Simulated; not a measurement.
Exchange energies: the exact (Fock) value of the Kohn-Sham orbitals and density-functional approximations, in hartree. Species: Cm+ [Rn] 5f7 7s2; K [Ar] 4s1. Method: non-relativistic Kohn-Sham, exchange-only B88, spin-polarised, spherical densities, point nucleus; computed with a radial shooting solver on a logarithmic mesh with Libxc functionals. Every spin shell is full or empty, so the densities are truly spherical. Functionals are evaluated on that one density, not self-consistently.

functional       Cm+         K
exact       -462.150  -32.6316
LDA          -445.96   -30.189
B88          -462.42   -32.629
PBE          -460.62   -32.461
WC           -459.50   -32.152
AM05         -446.73   -30.468
APBE         -463.13   -32.815
Tao-Mo       -458.33   -32.560
MVS          -462.29   -32.572

Of two timed runs behind this, the shorter took 0.21 s of wall time and the longer 0.49 s, on one thread (processor not recorded).
